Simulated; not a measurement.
Cm68+, configuration [Ar] 3d10 (the NIST ground configuration).

Calculated with a radial shooting solver on a logarithmic mesh with Libxc functionals: Dirac Kohn-Sham, relativistic LDA (MacDonald-Vosko exchange, VWN5 correlation), spin-unpolarised, spherical densities, finite nucleus; Fermi nuclear charge, rms radius 5.8153 fm.

Energy parts (Ry):
| part | energy |
|---|---|
| total | -53902.0293 |
| kinetic | 68768.3040 |
| electron-nucleus | -129931.9763 |
| Hartree | 7762.7291 |
| exchange-correlation | -501.0860 |

Orbitals (lengths in bohr, moments of r in powers of bohr):
orbital  occ.  eigenvalue (Ry)       <r^4>  small-component weight
1s1/2       2        -9696.461   1.589e-07                1.40e-01
2s1/2       2        -2107.448  0.00002080                3.34e-02
2p1/2       2        -2051.323  0.00001168                3.35e-02
2p3/2       4        -1706.423  0.00002348                2.79e-02
3s1/2       2        -765.3941   0.0006763                1.20e-02
3p1/2       2        -740.4009   0.0005607                1.20e-02
3p3/2       4        -655.8359   0.0009007                1.04e-02
3d3/2       4        -617.8620   0.0005439                1.02e-02
3d5/2       6        -600.6250   0.0006211                9.85e-03

The highest occupied level is 3d5/2 at -8171.9 eV. The electron density at the nucleus is 8.415e+06 e/bohr^3. For comparison, the ionisation energy in NIST's Atomic Spectra Database is 8270 eV (theoretical). In exact Kohn-Sham theory the highest level is minus the ionisation energy, but local and semilocal functionals leave it too shallow, through self-interaction and a potential that decays too fast; potentials with the right tail come closer. Summed over all electrons, <r^2> = 0.3893 bohr^2, which gives a Langevin (diamagnetic) susceptibility term of -0.308 x 10^-6 cm^3/mol. The density falls to 0.001 e/bohr^3 at r = 0.49 bohr.

Timing: the run behind this took 0.07 s on one thread (processor not recorded).
